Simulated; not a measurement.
**Gd(HCOO)3 in a box, plane waves**

DFT PBE+U, scalar-relativistic, plane waves, PAW, molecule in a box. The geometry was relaxed with Gaussian bases (PBE0; Gd lcecp-1-SVP with ECP53, O def2-SVP, C def2-SVP, H def2-SVP).

```yaml
crystal:
  lattice:
    - [14.72, 0.0, 0.0]
    - [0.0, 15.6, 0.0]
    - [0.0, 0.0, 11.17]
  atoms:
    - { symbol: Gd, position: [0.43512908, 0.49998269, 0.49988541], spin: 7.0 }
    - { symbol: O, position: [0.57661277, 0.48837308, 0.596906] }
    - { symbol: O, position: [0.57661277, 0.51159231, 0.40286482] }
    - { symbol: C, position: [0.61855842, 0.49998269, 0.49988541] }
    - { symbol: H, position: [0.69397418, 0.49998269, 0.49988541] }
    - { symbol: O, position: [0.3750428, 0.62140385, 0.596906] }
    - { symbol: O, position: [0.35373234, 0.60979423, 0.40286482] }
    - { symbol: C, position: [0.3434144, 0.64987628, 0.49988541] }
    - { symbol: H, position: [0.30570652, 0.71150321, 0.49988541] }
    - { symbol: O, position: [0.35373234, 0.39017115, 0.596906] }
    - { symbol: O, position: [0.3750428, 0.37856154, 0.40286482] }
    - { symbol: C, position: [0.3434144, 0.3500891, 0.49988541] }
    - { symbol: H, position: [0.3057072, 0.28846154, 0.49988541] }
basis:
  ecutwfc: 420
  ecutrho_ratio: 4
kpoints:
  mp_grid: { grid: [1, 1, 1] }
hamiltonian:
  xc: pbe
  hubbard: { sites: [{ species: Gd, l: f, u_eff: 5.0 }] }
scf:
  occupations: { method: gaussian, width: 0.01 }
output:
  forces: true
  eigenvalues: true
  populations: true
  hubbard: { sites: [{ species: Gd, l: f }] }
magnetization:
  spin_polarized: true
```

Command:
```sh
dft run input.yaml --threads 4 --pin off --max-ram 8192MiB --backend cpu --events-out ev --progress --plain --runs-dir out
```
It took 22 s on 4 threads of Intel(R) Xeon(R) Processor @ 2.70GHz (shared host), peak memory 1.9 GiB.

Task: How does the SCF go?

Result: 
```
SCF iter   1: F=—  HF=-13546.989557 eV  |F-HF|=—  |Δ(HF+E_count)|=         —  Δρ=1.84e-2 (↑1.69e-2 ↓1.84e-2)
Mixer restart at iter 1: flushing history
preconditioner: auto → Resta (q_TF=auto, 1.493 Å⁻¹)  ε∞=1.2  [insulator: Δε(μ)=5.854 eV  Ē_g=12.444 eV  σ=0.010 eV  W_gap=1.00  n_
spin=Collinear: Resta preconditioning applied to the charge; magnetization (m = ρ↑ − ρ↓) channel mixes plain (no charge-response k
SCF iter   2: F=—  HF=-13539.797287 eV  |F-HF|=—  |Δ(HF+E_count)|=    7.19e0  Δρ=7.99e-3 (↑7.34e-3 ↓7.99e-3)
...
SCF iter   7: F=—  HF=-13539.127513 eV  |F-HF|=—  |Δ(HF+E_count)|=   1.64e-4  Δρ=2.21e-5 (↑1.93e-5 ↓2.21e-5)
SCF iter   8: F=—  HF=-13539.127533 eV  |F-HF|=—  |Δ(HF+E_count)|=   2.04e-5  Δρ=1.48e-5 (↑1.44e-5 ↓1.48e-5)
SCF iter   9: F=—  HF=-13539.127530 eV  |F-HF|=—  |Δ(HF+E_count)|=   2.63e-6  Δρ=5.41e-6 (↑4.63e-6 ↓5.41e-6)
SCF iter  10: F=—  HF=-13539.127531 eV  |F-HF|=—  |Δ(HF+E_count)|=   2.02e-7  Δρ=1.74e-6 (↑1.36e-6 ↓1.74e-6)
SCF iter  11: F=-13539.127531 eV  HF=-13539.127531 eV  |F-HF|=9.26e-10  |Δ(HF+E_count)|=   2.95e-8  Δρ=6.63e-7 (↑6.63e-7 ↓5.71e-7)
```

Task: Which levels lie next to the highest filled one (eV, counted from it)?

Result: Filled: -0.57, -0.57, -0.52, -0.52, -0.35, -0.35, -0.32, -0.32, -0.08, 0.00. Empty: 5.06, 5.08, 5.12, 5.12, 5.12, 5.13, 5.13, 5.16.

Task: How is the f shell of Gd1 filled?

Result: Natural occupations, full = 1; up: 1.00, 1.00, 1.00, 1.00, 1.00, 1.00, 1.00; down: 0.00, 0.00, 0.00, 0.01, 0.01, 0.01, 0.01; in all 7.05 e.

Task: What forces are left at this geometry, relaxed with Gaussian bases (eV/Å)?

Result: 
```
Gd   0.00  0.00  0.00
O   -0.31 -0.15  0.92
O   -0.31  0.15 -0.92
C    0.62  0.00  0.00
H   -0.04  0.00  0.00
O    0.28 -0.19  0.92
O    0.03 -0.34 -0.92
C   -0.31  0.53  0.00
H    0.02 -0.03  0.00
O    0.03  0.34  0.92
O    0.28  0.19 -0.92
C   -0.31 -0.53  0.00
H    0.02  0.03  0.00
```

The open shells may stand above their lowest state.

The forces come from the other functional as well as from the basis.

An lcecp potential fixes the number of 4f electrons, so in runs with it no electron can move into or out of that shell.
